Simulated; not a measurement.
`NC1O[SiH2]1`. The species carries charge 0 and has multiplicity 1.

```xyz
9

N    -1.408    0.040   -0.636
C    -0.049    0.345   -0.514
O     0.931   -0.811   -0.468
Si    0.992    0.055    0.941
H    -1.639   -0.358   -1.538
H    -1.761   -0.559    0.096
H     0.281    1.049   -1.275
H     2.221    0.825    1.240
H     0.431   -0.587    2.153
```

(1) List the harmonic frequencies (cm⁻¹, unscaled) at PBE0-D4/def2-TZVP. (Best estimate.)

(2) Is this a minimum?

(3) Give the ideal-gas thermochemistry at 298.15 K and 1 bar (rigid rotor, harmonic oscillator; point group C1, symmetry number 1).

(4) And at 400, 500, 600, 800 and 1000 K?

(5) Rotational constants (cm⁻¹)?

## Answers

(1) The calculation gave: 255, 370, 396, 527, 550, 654, 741, 752, 782, 946, 1005, 1037, 1222, 1258, 1403, 1668, 2236, 2251, 3136, 3533, 3630.

(2) Yes, all 21 modes are real.

(3) Zero-point energy 169.6 kJ/mol; H(298) − E = 185.0 kJ/mol; entropy 292.4 J/(mol·K), of which translation 162.7, rotation 103.0, vibration 26.7; G(298) − E = 97.8 kJ/mol.

(4) 
```json
{"T (K)": "400", "H − E (kJ/mol)": "194.4", "S (J/mol/K)": "319.6", "G − E (kJ/mol)": "66.6"}
{"T (K)": "500", "H − E (kJ/mol)": "205.5", "S (J/mol/K)": "344.2", "G − E (kJ/mol)": "33.4"}
{"T (K)": "600", "H − E (kJ/mol)": "217.9", "S (J/mol/K)": "366.8", "G − E (kJ/mol)": "-2.2"}
{"T (K)": "800", "H − E (kJ/mol)": "245.9", "S (J/mol/K)": "406.9", "G − E (kJ/mol)": "-79.6"}
{"T (K)": "1000", "H − E (kJ/mol)": "276.9", "S (J/mol/K)": "441.4", "G − E (kJ/mol)": "-164.6"}
```

(5) 0.4717, 0.1542, 0.1344.

Wall times of runs on this molecule (9 atoms): PBE0-D4/def2-TZVP relaxation, 26 s; PBE0-D4/def2-TZVP vibrational analysis, 2 min. They ran on 2 threads of Arm Neoverse V1. The hosts were shared, so the times are rough. The program was a development build.
